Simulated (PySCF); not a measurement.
Results of a calculation; reference values are marked as such.
**Ge2AsH6O3**

The system: Ge2AsH6O3, a small molecule; neutral, doublet. The structure, one conformer, was relaxed in the gas phase by PBE0-D3(BJ)/def2-SVP. No frequency run checks that it is a minimum.

SMILES: O=[As]([O][GeH3])[O][GeH3]

```tsv
atom	x (Å)	y (Å)	z (Å)
As1	-0.654	1.559	-0.624
O2	-1.714	1.910	0.598
O3	0.710	0.663	0.061
Ge4	1.069	0.674	1.839
O5	-1.237	0.332	-1.728
Ge6	-0.663	-1.388	-1.734
H7	1.156	2.129	2.317
H8	-0.040	-0.108	2.555
H9	2.426	-0.037	1.920
H10	-1.634	-2.060	-2.713
H11	0.783	-1.433	-2.245
H12	-0.794	-1.963	-0.316
```

EPR values by unrestricted B3LYP, IGLO-III on O, def2-TZVP-core on As Ge, pcH-1 on H (-core: s and p functions uncontracted, three tight s functions added).

Question: Predict g and the largest hyperfine couplings. Where does the spin sit?

Answer: g = 1.9933, 2.0048, 2.0168. The spin sits on O2 (44 %, bonded to 1 As), As1 (36 %, bonded to 3 O) by Mulliken populations.
| atom | isotope | isotropic (MHz) | dipolar, principal values (MHz) |
| --- | --- | --- | --- |
| As1 | 75As | 1364.6 | -113.6, -90.3, 203.9 |
| O2 | 17O | -10.6 | -141.1, 68.8, 72.3 |
| O5 | 17O | -60.8 | -35.0, 17.2, 17.9 |
| O3 | 17O | -41.4 | -31.2, 15.2, 16.1 |
| H8 | 1H | 9.1 | -1.6, -0.9, 2.5 |
| H10 | 1H | 7.9 | -1.1, -0.6, 1.7 |

Question: How do the isotropic couplings move with BHandHLYP?

Answer: As1 1364.6 to 1229.9 MHz, O2 -10.6 to -17.7 MHz, O5 -60.8 to -60.3 MHz, O3 -41.4 to -44.7 MHz.

Hyperfine couplings lack scalar relativity, which matters from Cu on.

Of two timed runs behind this (inputs of 12 atoms), the shorter took 17 min of wall time and the longer 19 min, on one thread of Intel Xeon Platinum 8259CL. The hosts were shared with other jobs.
